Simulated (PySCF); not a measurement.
From a computed spectrum to the compound

A species of 3 atoms with charge 3 has these harmonic modes (PBE0, small Gaussian bases with core potentials, PySCF 2.14.0):

```tsv
cm⁻¹	km/mol	symmetry
273	4.0	π
273	4.0	π
274	5.6	σ+
2415	9.7	σ+
```

(1) Which species is it, and in which structure?

Results:

(1) [Bi(CO)]3+ (singlet):
```xyz
3

Bi    0.0000    0.0000   -0.3708
C     0.0000    0.0000    2.1339
O     0.0000    0.0000    3.2440
```
Ideal gas at 298.15 K and 1 bar: S = 272.0 J/(mol K), Cp = 50.7 J/(mol K), H − H(0 K) = 12.3 kJ/mol (rigid rotor, harmonic modes, spin degeneracy alone). 
 The answer isn't unique; the calculation gave this one.
